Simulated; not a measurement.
Species: neutral nobelium. Configuration: [Rn] 5f13 6d1 7s2 (not the ground configuration). Method: non-relativistic Kohn-Sham, PBEsol, spin-unpolarised, spherical densities, point nucleus; relativity is left out, which matters for an element this heavy; computed with a radial shooting solver on a logarithmic mesh with Libxc functionals. Some entries of the table are withheld. Estimate them.

orbital  occ.  eigenvalue (eV)  <r> (bohr)  <r^2> (bohr^2)
1s          2        -124436.3         (1)       0.0002932
2s          2        -22035.56     0.06177        0.004467
2p          6        -21396.18     0.05202        0.003270
3s          2        -5738.652      0.1526             (2)
3p          6        -5418.165      0.1443         0.02404
3d         10        -4818.653      0.1245         0.01800
4s          2        -1521.748      0.3197          0.1148
4p          6        -1368.243      0.3174          0.1140
4d         10              (3)      0.3101          0.1102
4f         14        -676.8933      0.2905         0.09754
5s          2        -333.7760      0.6419          0.4600
5p          6        -270.3497      0.6632          0.4931
5d         10        -157.1586      0.7192          0.5865
6s          2         -44.1143       1.460           2.383
6p          6         -26.6561       1.646           3.055
5f         13         -21.6260      0.9455           1.072
7s          2          -3.7573       4.293           20.83
6d          1          -3.3587       2.748           9.169

Answer. 
(1) 1s <r> (bohr): 0.01482
(2) 3s <r^2> (bohr^2): 0.02649
(3) 4d eigenvalue (eV): -1080.352

Run time: the calculation behind this took 0.15 s of wall time on one thread (processor not recorded).
